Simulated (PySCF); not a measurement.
C2H6BCl (SMILES CB(C)Cl), singlet, geometry from GFN2-xTB.

The PySCF input:
```python
from pyscf import gto, scf, mcscf
import numpy

mol = gto.Mole()
mol.atom = '''
    B    -0.34120890   -0.05494083    0.06922011
    Cl    1.31737130    0.21165698   -0.26623350
    C    -0.74028388   -0.96938481    1.29424209
    H    -1.68279411   -1.48857700    1.13714408
    H    -0.87759584   -0.34579220    2.17868489
    H     0.01858700   -1.70493447    1.55021912
    C    -1.42962140    0.62064599   -0.85556640
    H    -2.36100976    0.81692129   -0.32998274
    H    -1.67554314   -0.05597241   -1.67503497
    H    -1.09148008    1.54732316   -1.31321576
'''
mol.basis = '6-31g'
mol.verbose = 3
mol.build()

mf = scf.RHF(mol)
mf.kernel()
mc = mcscf.CASCI(mf, 4, 6)
mc.fix_spin_(ss=0.0)
mc.kernel()
occ = numpy.linalg.eigvalsh(mc.fcisolver.make_rdm1(mc.ci, mc.ncas, mc.nelecas))[::-1]
ss = mc.fcisolver.spin_square(mc.ci, mc.ncas, mc.nelecas)[0]
print('natural occupations', occ.round(4), ' <S^2>', round(ss, 4))
```

### Question
What does this run give for the nuclear repulsion energy, SCF-reference HOMO-LUMO gap, number of basis functions, natural occupations of the active orbitals, SCF-reference Mulliken (on the basis functions themselves) charges in atom order, SCF-reference HOMO energy?

### Answer

```
Item                                                                                                                                                                      Value
--------------------------------------------------------------------------------  ---------------------------------------------------------------------------------------------
nuclear repulsion energy                                                                                                                                            141.2649 Eh
SCF-reference HOMO-LUMO gap                                                                                                                                            14.85 eV
number of basis functions                                                                                                                                                    52
natural occupations of the active orbitals                                                                                                               2.00, 2.00, 2.00, 0.00
SCF-reference Mulliken (on the basis functions themselves) charges in atom order  B1 0.58, Cl2 -0.16, C3 -0.73, H4 0.17, H5 0.18, H6 0.18, C7 -0.73, H8 0.17, H9 0.18, H10 0.18
SCF-reference HOMO energy                                                                                                                                             -11.51 eV
```
